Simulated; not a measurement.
Reactions of C3H10Si2, SMILES `C=C([SiH3])C[SiH3]`.

Calculated with an electronic-structure code (gas phase, PBE0-D4/def2-TZVP geometries, no zero-point term in ΔE). CBS: MP2 limit from def2 TZ/QZ plus the TZ coupled-cluster correction, frozen cores. Double bonds are as drawn, so ΔE can hold a change between cis and trans. Functionals use def2-TZVPP. def2 core potentials past Kr. For Ga, Ge, Hf, Sn outer-core shells are correlated without core-valence functions, which leaves a few kJ/mol of doubt a bond. Scalar relativity is left out up to krypton. Each species was taken in one conformer, which may not be the lowest.

```tsv
reaction	PBE-D4 (eV)	CCSD/CBS(def2) (eV)	r2SCAN-D4 (eV)	ωB97X-V (eV)	CCSD(T)/CBS(def2) (eV)
`C=C([SiH3])C[SiH3]` + `N=C([SiH3])S` → `N=C([SiH3])S[SiH3]` + `C=CC[SiH3]`	-0.56	-0.54	-0.57	-0.53	-0.55
`C=C([SiH3])C[SiH3]` + `[SiH3][GaH][SH]` → `[SiH3][S][GaH][SiH3]` + `C=C(C)[SiH3]`	-0.66	-0.69	-0.69	-0.66	-0.69
`C=C([SiH3])C[SiH3]` + `N[SiH2]O[SiH3]` → `[SiH3]N[SiH2]O[SiH3]` + `C=C(C)[SiH3]`	-0.55	-0.65	-0.62	-0.63	-0.64
`C=C([SiH3])C[SiH3]` + `[NH2][Ge][OH]` → `[NH2][Ge][O][SiH3]` + `C=C(C)[SiH3]`	-1.00	-1.19	-1.15	-1.15	-1.16
`C=C([SiH3])C[SiH3]` + `[OH][Hf]([Cl])([Cl])[Cl]` → `[SiH3][O][Hf]([Cl])([Cl])[Cl]` + `C=C(C)[SiH3]`	-1.06	-1.25	-1.19	-1.19	-1.21
`C=C([SiH3])C[SiH3]` + `CC1C=C1` → `[SiH3]C1C=C1` + `C=C([SiH3])CC`	0.16	0.13	0.16	0.14	0.13
`C=C([SiH3])C[SiH3]` + `C=C(N)S` → `C=C(N)S[SiH3]` + `C=CC[SiH3]`	-0.67	-0.68	-0.69	-0.67	-0.67
`C=C([SiH3])C[SiH3]` + `[OH][GeH]([F])[F]` → `[F][GeH]([F])[O][SiH3]` + `C=CC[SiH3]`	-0.86	-1.09	-1.02	-1.04	-1.04
`C=C([SiH3])C[SiH3]` + `[NH2][SnH2][OH]` → `[OH][SnH2][NH][SiH3]` + `C=C(C)[SiH3]`	-0.62	-0.76	-0.70	-0.72	-0.74
`C=C([SiH3])C[SiH3]` + `B/C=C/CC` → `CC/C=C/[SiH3]` + `BC(=C)C[SiH3]`	0.07	0.03	0.06	0.04	0.03
```

Largest T1 diagnostic: 0.014, for `N=C([SiH3])S[SiH3]`.

Wall-clock times of runs on species here (6 to 15 atoms): PBE-D4/def2-TZVPP single point (25 runs), 0.95 to 6 s each on 2 to 4 threads, plus one NVIDIA H100 GPU for 2 of the runs; PBE0-D4/def2-TZVP vibrational analysis (19 runs), 29 s to 4.7 min each on 2 to 4 threads, plus one NVIDIA H100 GPU for one of the runs. They ran on various AMD EPYC, Arm Neoverse and Intel Xeon processors (where recorded). Some hosts and some GPUs were shared, so the times are rough. The program was a development build.
